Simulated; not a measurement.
Reaction (substitution at a C–Al bond): `O[CH2][AlH][Cl]` + H₂S → `OCS` + `[AlH2][Cl]`

Calculated with an electronic-structure code (gas phase, PBE0-D4/def2-TZVP geometries, no zero-point term in ΔE). CCSD(T)/CBS is the MP2 limit (def2-TZVPP, def2-QZVPP) plus CCSD(T) − MP2 in def2-TZVPP, frozen cores. This one scheme is used for every species. DFT in def2-TZVPP. B3LYP here is the variant with VWN-RPA as its local correlation; programs differ in this. Each species was taken in one conformer, which may not be the lowest.

```csv
level,ΔE (kJ/mol),difference from CCSD(T)/CBS
revPBE-D4,27.8,-0.6
r2SCAN-D4,30.4,2.0
CAM-B3LYP-D4,29.2,0.8
B3LYP,28.2,-0.2
r2SCANh,29.4,1.0
BHLYP,25.3,-3.1
CCSD(T)/def2-SVP,22.1,-6.3
HF/def2-TZVPP,16.4,-12.0
SCS-MP2/def2-TZVPP,24.3,-4.1
MP2/def2-QZVPP,27.3,-1.1
CCSD(T)/CBS,28.4,0
```

Largest T1 diagnostic among the species: 0.011.

From BLYP to BHLYP (50 % exact exchange), in def2-TZVPP and without D4, ΔE moves by −4.0 kJ/mol. In def2-TZVPP, CCSD(T) changes the Hartree–Fock value by +11.8 kJ/mol (the triples alone add +0.5 kJ/mol) and MP2 changes it by +10.8 kJ/mol.

CCSD(T)/CBS has its own doubt, a few kJ/mol and more with outer-core shells, so smaller differences from it don't rank the levels.

Wall-clock times of runs on species here (3 to 8 atoms): CCSD(T)/def2-SVP single point (4 runs), 0.15 to 2.1 s each; PBE0-D4/def2-TZVP vibrational analysis (4 runs), 2.9 to 94 s each. They ran on 2 to 4 threads of various Arm Neoverse and Intel Xeon processors (where recorded). Some hosts were shared, so the times are rough. The program was a development build.
